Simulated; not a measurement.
The numbers below are computed, except where a source is named.
Species: Sg9.5+. Configuration: [Xe] 4f14 5d10 5f11 6s(up 1, down 0.5) 6p6 (fractional occupations, a model configuration). Level of theory: scalar-relativistic Kohn-Sham, BLYP, spin-polarised, spherical densities, finite nucleus; open shells are filled with parallel spins first (spin-orbit coupling, left out, can overturn this in heavy ions); Fermi nuclear charge, rms radius 5.97 fm (estimated from 0.836 A^(1/3) + 0.57 fm) (a radial shooting solver on a logarithmic mesh with Libxc functionals).

Unscreened Slater integrals over Kohn-Sham orbitals (eV). They are taken over the spin-up orbitals.

| integral | value |
|---|---|
| F0(6p,6p) | 20.034 |
| F2(6p,6p) | 11.085 |
| F0(6p,5f) | 23.106 |
| F2(6p,5f) | 9.7919 |
| G2(6p,5f) | 4.8950 |
| G4(6p,5f) | 3.9268 |
| F0(6p,6s) | 21.585 |
| G1(6p,6s) | 13.255 |
| F0(5f,5f) | 30.791 |
| F2(5f,5f) | 15.796 |
| F4(5f,5f) | 10.550 |
| F6(5f,5f) | 7.8435 |
| F0(5f,6s) | 26.232 |
| G3(5f,6s) | 7.1059 |
| F0(6s,6s) | 23.830 |

Derived for the open shells (J is the average intra-shell exchange parameter used in DFT+U). 5f: F4/F2 = 0.668, F6/F2 = 0.497, J = (286 F2 + 195 F4 + 250 F6)/6435 = 1.326 eV.

Cost: the calculation behind this took 0.42 s (wall time) on one thread (processor not recorded).
